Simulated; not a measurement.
C2H8N2Si can be A, `CN(C)[Si]N`, or B, `NC1NC[SiH2]1`.

Program: an electronic-structure code. Geometries: PBE0-D4/def2-TZVP. ΔE: electronic, gas phase. CCSD(T)/CBS is the MP2 limit (def2-TZVPP, def2-QZVPP) plus CCSD(T) − MP2 in def2-TZVPP, frozen cores. DFT in def2-TZVPP. B3LYP here is the variant with VWN-RPA as its local correlation; programs differ in this. One conformer a species, not always the lowest. Close contacts that the SMILES don't draw, and that count in the energies: Si···N 2.37 Å in `NC1NC[SiH2]1`.

A:

Z-matrix (Å, degrees):
```
C
N 1 1.440
H 1 1.098 2 110.7
H 1 1.098 2 111.7 3 119.6
H 1 1.090 2 111.6 3 -119.3
C 2 1.445 1 112.4 3 -52.6
Si 2 1.725 1 130.1 3 128.5
H 6 1.098 2 111.5 1 -60.7
H 6 1.093 2 110.0 1 179.5
H 6 1.098 2 111.3 1 59.6
N 7 1.718 2 102.8 1 2.9
H 11 1.007 7 118.5 2 -178.1
H 11 1.008 7 129.8 2 4.5
```

B:

Z-matrix (Å, degrees):
```
C
N 1 1.515
N 1 1.422 2 117.9
Si 1 1.897 2 87.4 3 -125.1
H 1 1.095 2 106.9 3 122.3
C 2 1.492 1 101.6 3 146.4
H 2 1.015 1 107.4 3 32.1
H 3 1.011 1 113.0 2 -62.6
H 3 1.012 1 112.6 2 61.8
H 4 1.494 1 109.0 2 90.2
H 4 1.495 1 124.5 2 -139.4
H 6 1.090 2 113.3 1 -143.0
H 6 1.093 2 110.5 1 95.5
```

**Question.** Which is lower in electronic energy at CCSD(T)/CBS, and by how much? (Best estimate.)

**Answer.** The calculation gave: A, by 184.4 kJ/mol.

**Question.** Give E(B) − E(A) in kJ/mol with HF/def2-TZVPP, CCSD(T)/def2-SVP, B3LYP-D4, B2PLYP, LDA (SPW92), BLYP-D4, ωB97M-V. (Best estimate.)

**Answer.** Computed: HF/def2-TZVPP 195.5, CCSD(T)/def2-SVP 189.1, B3LYP-D4 195.8, B2PLYP 192.4, LDA (SPW92) 170.0, BLYP-D4 199.4, ωB97M-V 187.2. None reverses the order clearly.

**Question.** Does the order hold for the free energy at 298.15 K (harmonic terms from PBE0-D4)? (An estimate is asked.)

**Answer.** The program gave: Yes: G(B) − G(A) = +179.4 kJ/mol, for one conformer each.

Largest T1 diagnostic: 0.013.

Leaving LDA and LC-ωPBE aside and taking each functional with its dispersion term where it has one, the values, not all of them listed here, spread over 28.3 kJ/mol, from ωB97X-V to BLYP-D4. In def2-TZVPP, CCSD(T) changes the Hartree–Fock value by −8.8 kJ/mol (the triples alone add −2.0 kJ/mol) and MP2 changes it by −10.7 kJ/mol.

Wall-clock times of runs on species here (13 atoms): BLYP-D4/def2-TZVPP single point (2 runs), 2.9 to 3 s each; PBE0-D4/def2-TZVPP single point (2 runs), 4 to 4.6 s each; CCSD(T)/def2-SVP single point (2 runs), 8 to 9 s each; wB97M-V/def2-TZVPP single point (2 runs), 16 s each; MP2/def2-QZVPP single point (2 runs), 35 to 59 s each; CCSD(T)/def2-TZVPP single point (2 runs), 4.5 to 4.6 min each. They ran on 4 threads of Arm Neoverse V1 (where recorded). Some hosts were shared with other jobs. The program was a development build.
